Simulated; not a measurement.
Consider the redistribution: `[NH2][AlH][CH2][GeH3]` + `O[SiH]([SiH3])S` → `O[SiH](S)[GeH3]` + `[NH2][AlH][CH2][SiH3]`.

Gas-phase electronic energies from the program, PBE0-D4/def2-TZVP geometries. CCSD(T)/CBS is the MP2 limit (def2-TZVPP, def2-QZVPP) plus CCSD(T) − MP2 in def2-TZVPP, frozen cores. For Ge outer-core shells are correlated without core-valence functions, which leaves a few kJ/mol of doubt a bond. Scalar relativity is left out up to krypton. Each species was taken in one conformer, which may not be the lowest.

```tsv
species	CCSD(T)/CBS(def2) energy (Eh)
`[NH2][AlH][CH2][GeH3]`	-2415.73449
`O[SiH]([SiH3])S`	-1054.78504
`O[SiH](S)[GeH3]`	-2841.82234
`[NH2][AlH][CH2][SiH3]`	-628.70725
```

(1) Work out ΔE.

Largest T1 diagnostic among the species: 0.012.

## Answers

(1) ΔE = (-2841.82234) + (-628.70725) − (-2415.73449) − (-1054.78504) = -0.01006 Eh = -26.4 kJ/mol.

Wall times of runs on species here: CCSD(T)/def2-TZVPP single point (4 runs), 81 s to 4.3 min each. They ran on 2 to 4 threads of various AMD EPYC and Arm Neoverse processors. Shared hosts; development build.
